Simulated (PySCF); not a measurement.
Job file and geometry (Å, from GFN2-xTB) of an NMR shielding run on `C=CPCCP/C=C\C`, C₇H₁₄P₂, GIAO PBE0/pcSseg-1 NMR shielding, non-relativistic, gas phase in PySCF 2.14.0, density-fitted response routines; density fitting, a coarse starting grid and PySCF grid level 2 are the driver's defaults:

```
$ OMP_NUM_THREADS=1 python probes_run.py task.json out

{"job": {"kind": "nmr", "xc": "PBE0", "basis": "pcSseg-1"}, "charge": 0, "multiplicity": 1}
C      4.267779     1.201542     0.626641
C      3.339042     1.677603    -0.188079
P      1.609254     1.136693    -0.288099
C      1.733044    -0.645142     0.192877
C      0.402335    -1.314501    -0.133669
P     -0.955788    -0.071851     0.155566
C     -2.373194    -1.207658    -0.022149
C     -3.626004    -0.797110    -0.176123
C     -4.028562     0.631889    -0.291585
H      4.082970     0.370332     1.286275
H      5.259040     1.624541     0.664803
H      3.551783     2.537052    -0.813870
H      1.648410     0.920120    -1.675357
H      2.580989    -1.133379    -0.295503
H      1.895050    -0.666236     1.275252
H      0.372316    -1.657572    -1.171683
H      0.233493    -2.179149     0.515560
H     -1.006422     0.403219    -1.162688
H     -2.154549    -2.263688     0.084482
H     -4.430256    -1.520777    -0.244677
H     -4.397676     0.842664    -1.296091
H     -4.829875     0.857844     0.410939
H     -3.177931     1.280549    -0.083624
```

Problem. Write the output of this run.

Solution. 
```
coarse grid: 19536 points
cycle   1  E = -957.0221091091  dE =  9.290e-01  |g| = 4.687e-01  |ddm| = 4.386e+00
cycle   2  E = -957.0134787608  dE =  8.630e-03  |g| = 5.046e-01  |ddm| = 8.890e-01
cycle   3  E = -957.0811406491  dE = -6.766e-02  |g| = 5.030e-02  |ddm| = 5.248e-01
cycle   4  E = -957.0816963769  dE = -5.557e-04  |g| = 3.142e-02  |ddm| = 1.247e-01
cycle   5  E = -957.0819577827  dE = -2.614e-04  |g| = 9.074e-03  |ddm| = 3.992e-02
cycle   6  E = -957.0819774590  dE = -1.968e-05  |g| = 2.911e-03  |ddm| = 1.135e-02
cycle   7  E = -957.0819794567  dE = -1.998e-06  |g| = 3.829e-04  |ddm| = 3.137e-03
final grid: 177520 points
cycle   8  E = -957.1388662203  dE = -4.762e-05  |g| = 9.951e-03  |ddm| = 4.102e-02
cycle   9  E = -957.1388545665  dE =  1.165e-05  |g| = 1.195e-02  |ddm| = 1.919e-02
cycle  10  E = -957.1388919757  dE = -3.741e-05  |g| = 8.649e-04  |ddm| = 1.195e-02
cycle  11  E = -957.1388921804  dE = -2.047e-07  |g| = 3.168e-04  |ddm| = 1.541e-03
cycle  12  E = -957.1388922030  dE = -2.264e-08  |g| = 1.188e-04  |ddm| = 3.500e-04
cycle  13  E = -957.1388922066  dE = -3.589e-09  |g| = 2.724e-05  |ddm| = 1.426e-04
cycle  14  E = -957.1388922068  dE = -1.819e-10  |g| = 7.533e-06  |ddm| = 3.475e-05
converged SCF energy = -957.1388922068

GIAO shielding tensors (ppm)
atom      isotropic    diamagn.    paramagn.     s11        s22        s33       span
  0 C       60.144     253.218    -193.074    -58.217     67.689    170.959    229.176
  1 C       40.892     263.922    -223.029    -76.792     36.492    162.978    239.770
  2 P      411.260     969.025    -557.765    360.363    409.012    464.405    104.042
  3 C      163.203     255.662     -92.459    141.160    166.732    181.717     40.558
  4 C      167.175     254.284     -87.109    143.723    167.263    190.540     46.818
  5 P      433.048     967.613    -534.565    390.500    421.162    487.481     96.981
  6 C       52.589     264.761    -212.172    -53.507     71.503    139.771    193.279
  7 C       43.641     254.394    -210.753    -75.920     47.822    159.022    234.942
  8 C      165.963     250.799     -84.835    152.562    163.804    181.523     28.961
  9 H       26.169      32.116      -5.947     22.384     24.480     31.643      9.259
 10 H       25.775      25.325       0.450     22.646     24.830     29.847      7.200
 11 H       25.113      29.029      -3.916     23.185     23.866     28.289      5.105
 12 H       27.982      32.759      -4.778     23.027     28.135     32.783      9.756
 13 H       29.377      32.827      -3.450     24.354     27.945     35.831     11.477
 14 H       29.587      33.972      -4.386     24.364     29.321     35.075     10.711
 15 H       29.054      33.563      -4.509     24.414     28.102     34.645     10.231
 16 H       29.930      33.336      -3.406     24.018     28.996     36.777     12.759
 17 H       27.407      32.489      -5.083     20.897     30.175     31.148     10.251
 18 H       26.003      32.961      -6.959     23.255     24.492     30.261      7.006
 19 H       25.444      29.059      -3.614     23.075     24.674     28.585      5.510
 20 H       29.931      28.523       1.407     26.623     27.157     36.012      9.389
 21 H       29.876      27.243       2.633     26.262     27.109     36.257      9.995
 22 H       29.528      32.639      -3.112     24.373     30.509     33.701      9.328
```

Size and cost of the density-fitted run: 237 basis functions, 49 s wall time on 1 thread of an Arm Neoverse V1, shared host; peak memory 1.1 GiB.
